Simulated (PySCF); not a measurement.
**Predicted spectroscopic data**

All values are calculated (PySCF 2.14): PBE0/pcSseg-1 with gauge-including orbitals, coordinates at the GFN2-xTB level. Rapidly exchanging positions averaged, a single conformation, gas phase, relativity neglected.

Shifts are taken against calculated references (same method and geometry level): TMS for $^{1}$H (31.72 ppm) and $^{13}$C (186.93 ppm). Splittings of carbon signals by F and P are missing where no couplings were computed. Where no couplings were computed, multiplicities follow the n + 1 count of equivalent neighbours, and m marks all less simple cases (inequivalent or close neighbours, rings, F or P nearby). Acid and N–H amide carbonyl carbons lie up to 10 ppm further downfield in solution (hydrogen bonding). Shifts are as computed. Against solution values, carbons near 30 ppm lie about +3 ppm off and those near 130 ppm about +5 ppm. Of 1211 compounds with measured shifts, 218 miss one by over three times the rms of a fit or turn the order of signals round; such compounds aren't used in these exercises. OH and NH positions are gas-phase values without hydrogen bonding to other molecules.

**1.** `InChI=1S/C7H8FOP/c1-10(9)7-4-2-6(8)3-5-7/h2-5,10H,1H3`. $^{1}$H NMR (600 MHz, computed): δ 7.96 (m, 1H), 7.93 (m, 2H), 7.47 (m, 2H), 1.48 (m, 3H). $^{13}$C{$^{1}$H} NMR (computed): δ 175.4 (C), 137.5 (CH), 135.2 (C), 121.6 (CH), 21.7 (CH3).

**2.** `CO[Si](F)(OC)C(=O)O`, C₃H₇FO₄Si. $^{1}$H NMR (600 MHz, computed): δ 6.68 (br s, 1H), 4.14 (s, 6H). $^{13}$C{$^{1}$H} NMR (computed): δ 181.7, 53.7.

**3.** SMILES C=C/C(C)=N\N=C(/C)CC, C₈H₁₄N₂. $^{1}$H NMR (600 MHz, computed): δ 6.48 (m, 1H), 5.58 (m, 1H), 5.53 (m, 1H), 2.36 (q, 2H), 2.14 (s, 3H), 1.68 (s, 3H), 1.18 (t, 3H). $^{13}$C{$^{1}$H} NMR (computed): δ 139.9, 135.6, 134.5, 123.7, 38.3, 22.0, 16.8, 15.4.

Timing: 3 timed runs behind this (PBE0/pcSseg-1 NMR shielding; inputs of 16 to 24 atoms) took 36 s to 1.9 min of wall time each, on one thread of Arm Neoverse V1 (where recorded). Some hosts were shared with other jobs.
